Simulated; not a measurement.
Results of a calculation; reference values are marked as such.
Fm XXXV, 66 electrons, occupied as [Kr] 4d10 4f14 5s2 5p4 (the NIST ground configuration). Code: a radial shooting solver on a logarithmic mesh with Libxc functionals. Model: non-relativistic Kohn-Sham, MS2 meta-GGA, spin-unpolarised, spherical densities, point nucleus; meta-GGA in the generalised Kohn-Sham scheme; relativity is left out, which matters for an element this heavy.

Local quantities along the radius. ELF = 1/(1 + alpha^2) is the electron localisation function; alpha = (tau - tau_W)/tau_unif compares the Pauli kinetic energy density with that of the uniform gas.

```
   r/bohr * ELF (the largest magnitude, 0.999, reaches the edge; | marks zero)
0.0005009 |                                                      *
0.0006575 |                                                      *
0.0008699 |                                                      *
 0.001142 |                                                      *
 0.001511 |                                                      *
 0.001983 |                                                      *
 0.002603 |                                                      *
 0.003444 |                                                      *
 0.004521 |                                                      *
 0.005981 |                                                     *
 0.007851 |                                                     *
  0.01039 |                                                 *
  0.01363 |                                      *
   0.0179 |                      *
  0.02368 |                  *
  0.03108 |                            *
  0.04113 |                                      *
  0.05398 |                                 *
  0.07085 |                     *
  0.09375 |                          *
   0.1231 |                                    *
   0.1628 |                         *
   0.2137 |                    *
   0.2805 |                                     *
   0.3712 |                                  *
   0.4872 |              *
   0.6446 |                             *
   0.8461 |                                     *
    1.119 |       *
    1.469 *
```

On this mesh the ELF has minima near r = 0.021, 0.082, 0.19, 0.49 bohr, which separate the shells, and maxima near 0.041 (0.70), 0.12 (0.67), 0.32 (0.73), 0.74 (0.71).

The run behind this took 0.14 s of wall time on one thread of Arm Neoverse N1. The host was shared, so the time is rough.
